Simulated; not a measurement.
Born–Oppenheimer molecular dynamics of C₃H₁₀N₂Si (16 atoms, charge 0, multiplicity 1). It starts at the highest image of a converged band. Of that band: Neighbouring images differ by up to 1.9 eV, so the band resolves the path poorly. A vibrational analysis at the climbing image gives one clearly imaginary mode, 1050i cm⁻¹: a first-order saddle point.

Method: RKS B3LYP-D4/6-31G.

- ensemble: NVE (velocity Verlet)
- time step: 0.5 fs
- steps asked: 109
- starting velocities drawn for: 100 K
- seed: 5730

Frames 0.5 fs apart, positions in Å, forces in eV/Å.

Velocities at 40.0 fs (Å/ps):

```
N -0.85 3.00 1.78
C 3.83 -0.26 -5.62
C -0.34 -2.14 1.54
C -1.85 0.67 -3.72
N -3.79 -5.25 10.94
Si 0.58 2.61 -2.72
H 17.23 -19.29 -1.69
H 9.98 11.82 5.23
H 6.62 -5.16 -1.55
H 4.42 2.52 -3.77
H -10.25 -1.71 3.49
H -16.88 13.29 -10.90
H 20.81 -18.01 5.59
H -9.49 -7.30 -5.90
H 11.90 2.71 -0.78
H -5.55 0.32 2.19
```

```xyz
16
Properties=species:S:1:pos:R:3:forces:R:3 time_fs=40.0 energy_less_start_eV=-0.163 T=190
N -1.170 -1.640 0.038 -0.23 -0.40 0.02
C -0.046 -0.850 -0.287 -0.16 0.06 0.44
C 1.303 -1.239 0.314 0.63 -0.31 -0.57
C 1.759 0.210 0.775 -0.68 0.04 -0.29
N -0.103 0.560 0.414 -0.35 0.37 -0.95
Si -0.912 2.052 -0.418 0.54 -1.00 -0.10
H -1.173 -2.143 0.916 -0.12 0.03 -0.26
H -2.001 -1.653 -0.538 0.24 -0.07 0.19
H 0.018 -0.733 -1.365 0.01 0.42 -0.18
H 1.951 -1.745 -0.448 -0.26 0.32 0.48
H 1.220 -1.949 1.150 -0.20 0.16 0.07
H 2.106 0.689 -0.188 -0.10 0.03 0.20
H -0.692 0.390 1.225 0.47 -0.07 0.78
H -0.502 3.254 0.319 0.19 0.43 0.20
H -0.378 2.033 -1.828 -0.21 0.08 0.13
H -2.429 1.964 -0.337 0.25 -0.08 -0.15
16
Properties=species:S:1:pos:R:3:forces:R:3 time_fs=40.5 energy_less_start_eV=-0.155 T=186
N -1.170 -1.638 0.039 0.06 -0.46 0.25
C -0.044 -0.850 -0.290 -0.23 0.03 0.63
C 1.303 -1.240 0.315 0.64 -0.29 -0.64
C 1.758 0.210 0.773 -0.67 0.09 -0.34
N -0.105 0.557 0.419 -0.12 0.47 -1.32
Si -0.912 2.053 -0.419 0.48 -1.16 -0.07
H -1.165 -2.152 0.914 -0.15 0.12 -0.42
H -1.996 -1.647 -0.535 0.00 -0.10 0.07
H 0.021 -0.735 -1.366 0.00 0.45 -0.24
H 1.953 -1.743 -0.449 -0.28 0.31 0.53
H 1.215 -1.950 1.152 -0.17 0.18 0.04
H 2.098 0.695 -0.193 -0.10 -0.04 0.27
H -0.681 0.380 1.229 0.25 -0.09 1.00
H -0.506 3.251 0.317 0.23 0.52 0.25
H -0.372 2.035 -1.828 -0.22 0.07 0.15
H -2.431 1.964 -0.336 0.29 -0.08 -0.17
16
Properties=species:S:1:pos:R:3:forces:R:3 time_fs=41.0 energy_less_start_eV=-0.146 T=181
N -1.171 -1.637 0.040 0.36 -0.51 0.45
C -0.042 -0.850 -0.292 -0.30 0.01 0.78
C 1.303 -1.241 0.316 0.63 -0.25 -0.67
C 1.757 0.211 0.771 -0.66 0.14 -0.37
N -0.107 0.555 0.424 0.08 0.55 -1.61
Si -0.912 2.055 -0.421 0.43 -1.30 -0.01
H -1.157 -2.162 0.912 -0.18 0.19 -0.54
H -1.990 -1.642 -0.532 -0.25 -0.13 -0.07
H 0.025 -0.736 -1.368 -0.01 0.47 -0.27
H 1.954 -1.741 -0.449 -0.27 0.27 0.55
H 1.209 -1.950 1.154 -0.13 0.19 0.01
H 2.089 0.702 -0.198 -0.10 -0.11 0.32
H -0.670 0.371 1.235 0.07 -0.10 1.16
H -0.510 3.249 0.314 0.26 0.59 0.29
H -0.367 2.036 -1.828 -0.23 0.06 0.16
H -2.433 1.963 -0.336 0.32 -0.08 -0.19
16
Properties=species:S:1:pos:R:3:forces:R:3 time_fs=41.5 energy_less_start_eV=-0.139 T=177
N -1.171 -1.635 0.041 0.63 -0.53 0.59
C -0.040 -0.851 -0.295 -0.37 0.00 0.91
C 1.303 -1.242 0.316 0.58 -0.18 -0.67
C 1.756 0.211 0.769 -0.66 0.18 -0.38
N -0.109 0.552 0.429 0.21 0.61 -1.81
Si -0.911 2.056 -0.422 0.39 -1.40 0.07
H -1.149 -2.171 0.909 -0.20 0.23 -0.61
H -1.986 -1.636 -0.529 -0.48 -0.16 -0.19
H 0.028 -0.736 -1.370 -0.02 0.49 -0.27
H 1.954 -1.738 -0.448 -0.24 0.22 0.53
H 1.203 -1.950 1.156 -0.10 0.21 -0.01
H 2.080 0.708 -0.202 -0.09 -0.16 0.35
H -0.658 0.362 1.244 -0.05 -0.09 1.22
H -0.513 3.248 0.313 0.27 0.63 0.32
H -0.362 2.038 -1.828 -0.23 0.04 0.16
H -2.434 1.963 -0.335 0.34 -0.07 -0.21
16
Properties=species:S:1:pos:R:3:forces:R:3 time_fs=42.0 energy_less_start_eV=-0.137 T=176
N -1.171 -1.634 0.042 0.85 -0.53 0.63
C -0.038 -0.851 -0.297 -0.43 -0.01 0.99
C 1.304 -1.243 0.316 0.51 -0.10 -0.64
C 1.755 0.211 0.767 -0.66 0.21 -0.38
N -0.111 0.550 0.434 0.27 0.64 -1.87
Si -0.911 2.057 -0.423 0.37 -1.47 0.18
H -1.142 -2.179 0.904 -0.23 0.24 -0.62
H -1.982 -1.631 -0.527 -0.65 -0.18 -0.28
H 0.031 -0.735 -1.373 -0.03 0.49 -0.23
H 1.954 -1.734 -0.446 -0.18 0.15 0.48
H 1.197 -1.949 1.158 -0.06 0.21 -0.04
H 2.071 0.714 -0.204 -0.07 -0.21 0.37
H -0.646 0.352 1.256 -0.09 -0.05 1.16
H -0.516 3.249 0.312 0.28 0.64 0.32
H -0.358 2.040 -1.827 -0.23 0.03 0.15
H -2.434 1.963 -0.336 0.36 -0.07 -0.22
16
Properties=species:S:1:pos:R:3:forces:R:3 time_fs=42.5 energy_less_start_eV=-0.142 T=179
N -1.171 -1.633 0.043 0.98 -0.49 0.57
C -0.037 -0.851 -0.299 -0.49 0.00 1.04
C 1.304 -1.245 0.316 0.40 0.02 -0.58
C 1.753 0.212 0.765 -0.67 0.23 -0.36
N -0.113 0.548 0.438 0.27 0.63 -1.81
Si -0.910 2.057 -0.425 0.36 -1.50 0.31
H -1.135 -2.187 0.897 -0.24 0.22 -0.57
H -1.980 -1.627 -0.525 -0.74 -0.19 -0.33
H 0.034 -0.732 -1.376 -0.05 0.49 -0.17
H 1.954 -1.730 -0.442 -0.09 0.06 0.40
H 1.190 -1.948 1.159 -0.03 0.22 -0.05
H 2.061 0.720 -0.207 -0.04 -0.24 0.36
H -0.635 0.342 1.270 -0.07 0.01 0.98
H -0.518 3.252 0.312 0.28 0.61 0.30
H -0.355 2.042 -1.825 -0.22 0.02 0.14
H -2.433 1.962 -0.337 0.35 -0.06 -0.23
16
Properties=species:S:1:pos:R:3:forces:R:3 time_fs=43.0 energy_less_start_eV=-0.151 T=183
N -1.171 -1.632 0.045 1.01 -0.43 0.40
C -0.035 -0.851 -0.301 -0.55 0.01 1.06
C 1.304 -1.246 0.317 0.28 0.14 -0.50
C 1.752 0.212 0.763 -0.68 0.24 -0.33
N -0.115 0.546 0.442 0.22 0.60 -1.63
Si -0.910 2.058 -0.426 0.36 -1.50 0.45
H -1.129 -2.194 0.890 -0.25 0.16 -0.47
H -1.980 -1.623 -0.524 -0.75 -0.21 -0.31
H 0.037 -0.729 -1.380 -0.07 0.47 -0.08
H 1.953 -1.726 -0.437 0.01 -0.04 0.30
H 1.184 -1.946 1.161 0.00 0.21 -0.06
H 2.052 0.725 -0.208 0.00 -0.26 0.33
H -0.624 0.332 1.287 0.02 0.10 0.69
H -0.519 3.256 0.313 0.26 0.56 0.27
H -0.352 2.044 -1.824 -0.20 0.01 0.12
H -2.432 1.961 -0.338 0.34 -0.06 -0.24
16
Properties=species:S:1:pos:R:3:forces:R:3 time_fs=43.5 energy_less_start_eV=-0.158 T=188
N -1.171 -1.631 0.046 0.94 -0.34 0.13
C -0.034 -0.851 -0.303 -0.60 0.03 1.06
C 1.305 -1.247 0.316 0.13 0.29 -0.40
C 1.750 0.213 0.760 -0.69 0.25 -0.28
N -0.116 0.544 0.446 0.14 0.55 -1.38
Si -0.909 2.059 -0.427 0.39 -1.46 0.62
H -1.124 -2.201 0.881 -0.25 0.06 -0.33
H -1.982 -1.619 -0.524 -0.66 -0.21 -0.23
H 0.040 -0.724 -1.384 -0.09 0.45 0.02
H 1.953 -1.722 -0.432 0.12 -0.15 0.18
H 1.177 -1.944 1.163 0.04 0.20 -0.06
H 2.042 0.729 -0.208 0.04 -0.27 0.28
H -0.613 0.322 1.306 0.12 0.21 0.34
H -0.520 3.261 0.315 0.23 0.48 0.22
H -0.349 2.046 -1.822 -0.19 -0.01 0.09
H -2.429 1.960 -0.341 0.31 -0.06 -0.25
16
Properties=species:S:1:pos:R:3:forces:R:3 time_fs=44.0 energy_less_start_eV=-0.161 T=189
N -1.171 -1.630 0.048 0.78 -0.24 -0.22
C -0.033 -0.851 -0.304 -0.64 0.06 1.03
C 1.306 -1.248 0.316 -0.01 0.43 -0.30
C 1.748 0.214 0.758 -0.71 0.24 -0.21
N -0.118 0.542 0.449 0.05 0.49 -1.10
Si -0.909 2.059 -0.428 0.42 -1.40 0.79
H -1.119 -2.207 0.871 -0.24 -0.05 -0.16
H -1.985 -1.617 -0.524 -0.49 -0.22 -0.11
H 0.043 -0.718 -1.388 -0.11 0.42 0.13
H 1.952 -1.718 -0.426 0.24 -0.26 0.04
H 1.171 -1.941 1.164 0.07 0.18 -0.05
H 2.033 0.732 -0.208 0.08 -0.27 0.22
H -0.601 0.313 1.325 0.23 0.33 -0.03
H -0.520 3.268 0.317 0.20 0.37 0.16
H -0.347 2.048 -1.820 -0.16 -0.02 0.05
H -2.426 1.959 -0.343 0.28 -0.05 -0.25
16
Properties=species:S:1:pos:R:3:forces:R:3 time_fs=44.5 energy_less_start_eV=-0.156 T=186
N -1.170 -1.629 0.049 0.57 -0.13 -0.59
C -0.032 -0.851 -0.305 -0.68 0.09 1.00
C 1.306 -1.249 0.316 -0.16 0.58 -0.20
C 1.746 0.214 0.755 -0.72 0.22 -0.13
N -0.120 0.540 0.452 -0.01 0.43 -0.81
Si -0.908 2.059 -0.430 0.47 -1.32 0.97
H -1.115 -2.214 0.861 -0.22 -0.18 0.02
H -1.989 -1.614 -0.525 -0.28 -0.22 0.03
H 0.045 -0.711 -1.392 -0.13 0.38 0.24
H 1.952 -1.716 -0.420 0.35 -0.37 -0.08
H 1.165 -1.938 1.166 0.10 0.16 -0.04
H 2.023 0.735 -0.207 0.13 -0.25 0.14
H -0.589 0.305 1.345 0.32 0.44 -0.40
H -0.520 3.275 0.319 0.17 0.25 0.09
H -0.346 2.050 -1.818 -0.14 -0.03 0.02
H -2.423 1.958 -0.346 0.23 -0.05 -0.25
16
Properties=species:S:1:pos:R:3:forces:R:3 time_fs=45.0 energy_less_start_eV=-0.144 T=179
N -1.170 -1.629 0.050 0.33 -0.03 -0.95
C -0.030 -0.851 -0.307 -0.72 0.13 0.97
C 1.306 -1.250 0.316 -0.28 0.71 -0.12
C 1.743 0.215 0.753 -0.74 0.19 -0.04
N -0.121 0.538 0.455 -0.04 0.37 -0.57
Si -0.908 2.059 -0.431 0.52 -1.23 1.14
H -1.111 -2.221 0.851 -0.20 -0.30 0.19
H -1.994 -1.612 -0.525 -0.05 -0.22 0.18
H 0.048 -0.703 -1.395 -0.14 0.34 0.34
H 1.954 -1.714 -0.414 0.45 -0.45 -0.19
H 1.159 -1.934 1.167 0.12 0.14 -0.03
H 2.015 0.738 -0.206 0.18 -0.22 0.04
H -0.576 0.298 1.363 0.38 0.54 -0.71
H -0.519 3.283 0.322 0.13 0.13 0.01
H -0.344 2.052 -1.816 -0.12 -0.04 -0.02
H -2.418 1.957 -0.350 0.18 -0.05 -0.25
16
Properties=species:S:1:pos:R:3:forces:R:3 time_fs=45.5 energy_less_start_eV=-0.127 T=171
N -1.169 -1.628 0.051 0.10 0.04 -1.25
C -0.029 -0.851 -0.307 -0.75 0.17 0.94
C 1.307 -1.251 0.316 -0.38 0.82 -0.06
C 1.741 0.216 0.751 -0.75 0.16 0.05
N -0.123 0.537 0.458 -0.04 0.34 -0.38
Si -0.907 2.060 -0.432 0.59 -1.14 1.31
H -1.107 -2.229 0.842 -0.17 -0.39 0.31
H -2.000 -1.611 -0.525 0.16 -0.21 0.32
H 0.049 -0.695 -1.397 -0.16 0.30 0.42
H 1.956 -1.712 -0.409 0.51 -0.52 -0.27
H 1.153 -1.931 1.168 0.15 0.11 0.00
H 2.006 0.740 -0.205 0.23 -0.19 -0.05
H -0.562 0.292 1.380 0.40 0.62 -0.97
H -0.518 3.291 0.324 0.09 0.00 -0.06
H -0.343 2.053 -1.813 -0.09 -0.05 -0.06
H -2.414 1.955 -0.355 0.11 -0.04 -0.24
```

Of the whole run (54 fs, mean temperature of the second half 180 K): The conserved energy stayed within 0.06 meV per atom of its start (net change 0.018 meV per atom), so the integration is sound. The kinetic energy rose, since the run started high on the potential surface and went downhill. A run of 0.054 ps of so small a system gives no equilibrium averages. The orbitals stay closed-shell, which can raise the energy where a bond breaks towards radicals; this wasn't checked here. Limits of this set-up: no polarisation functions.

The run took 9.4 min on 1 thread of Arm Neoverse V2, with other jobs on the host, peak memory 0.2 GiB.
